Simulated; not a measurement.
Nd3+, configuration [Xe] 4f2.75 6s0.25 (fractional occupations, a model configuration).

All-electron calculation, scalar-relativistic Kohn-Sham, PBE, spin-unpolarised, spherical densities, finite nucleus; Fermi nuclear charge, rms radius 4.9123 fm. Program: a radial shooting solver on a logarithmic mesh with Libxc functionals.

Energy parts (hartree):
| part | energy |
|---|---|
| total | -9621.9323 |
| kinetic | 10239.9703 |
| electron-nucleus | -23299.9383 |
| Hartree | 3659.0617 |
| exchange-correlation | -221.0261 |

Orbitals (lengths in bohr, moments of r in powers of bohr; <r^-3> diverges for s and p1/2; r(max) is where P^2 peaks):
[
 {"orbital": "1s", "occ.": "2", "eigenvalue (hartree)": "-1596.045", "<r^2>": "0.0007600", "<r^4>": "1.526e-06", "<r^-3>": "-", "r(max)": "0.01510"},
 {"orbital": "2s", "occ.": "2", "eigenvalue (hartree)": "-259.1932", "<r^2>": "0.01204", "<r^4>": "0.0002488", "<r^-3>": "-", "r(max)": "0.08550"},
 {"orbital": "2p", "occ.": "6", "eigenvalue (hartree)": "-231.8434", "<r^2>": "0.009625", "<r^4>": "0.0001832", "<r^-3>": "9015", "r(max)": "0.06893"},
 {"orbital": "3s", "occ.": "2", "eigenvalue (hartree)": "-57.23543", "<r^2>": "0.08104", "<r^4>": "0.009926", "<r^-3>": "-", "r(max)": "0.2438"},
 {"orbital": "3p", "occ.": "6", "eigenvalue (hartree)": "-48.60879", "<r^2>": "0.08108", "<r^4>": "0.01037", "<r^-3>": "1835", "r(max)": "0.2387"},
 {"orbital": "3d", "occ.": "10", "eigenvalue (hartree)": "-36.63604", "<r^2>": "0.06881", "<r^4>": "0.008483", "<r^-3>": "250.5", "r(max)": "0.1961"},
 {"orbital": "4s", "occ.": "2", "eigenvalue (hartree)": "-12.37196", "<r^2>": "0.4142", "<r^4>": "0.2492", "<r^-3>": "-", "r(max)": "0.5647"},
 {"orbital": "4p", "occ.": "6", "eigenvalue (hartree)": "-9.53868", "<r^2>": "0.4670", "<r^4>": "0.3257", "<r^-3>": "401.9", "r(max)": "0.5891"},
 {"orbital": "4d", "occ.": "10", "eigenvalue (hartree)": "-5.50730", "<r^2>": "0.5710", "<r^4>": "0.5288", "<r^-3>": "45.51", "r(max)": "0.6168"},
 {"orbital": "4f", "occ.": "2.75", "eigenvalue (hartree)": "-1.21746", "<r^2>": "1.161", "<r^4>": "3.276", "<r^-3>": "5.677", "r(max)": "0.6467"},
 {"orbital": "5s", "occ.": "2", "eigenvalue (hartree)": "-2.53825", "<r^2>": "2.283", "<r^4>": "7.565", "<r^-3>": "-", "r(max)": "1.299"},
 {"orbital": "5p", "occ.": "6", "eigenvalue (hartree)": "-1.81740", "<r^2>": "2.996", "<r^4>": "13.37", "<r^-3>": "61.29", "r(max)": "1.456"},
 {"orbital": "5d", "occ.": "0", "eigenvalue (hartree)": "-0.92177", "<r^2>": "5.720", "<r^4>": "52.14", "<r^-3>": "4.277", "r(max)": "1.892"},
 {"orbital": "5f", "occ.": "0", "eigenvalue (hartree)": "-0.36501", "<r^2>": "23.58", "<r^4>": "844.1", "<r^-3>": "0.2384", "r(max)": "4.059"},
 {"orbital": "6s", "occ.": "0.25", "eigenvalue (hartree)": "-0.80935", "<r^2>": "11.90", "<r^4>": "197.8", "<r^-3>": "-", "r(max)": "3.046"},
 {"orbital": "6p", "occ.": "0", "eigenvalue (hartree)": "-0.63229", "<r^2>": "16.22", "<r^4>": "367.2", "<r^-3>": "11.56", "r(max)": "3.568"}
]

The highest occupied level is 6s at -22.024 eV. The configuration is held as typed, so some empty levels lie below it. The electron density at the nucleus is 4.724e+05 e/bohr^3 (large components only).

Time and hardware: the run behind this took 0.1 s on one thread (processor not recorded).
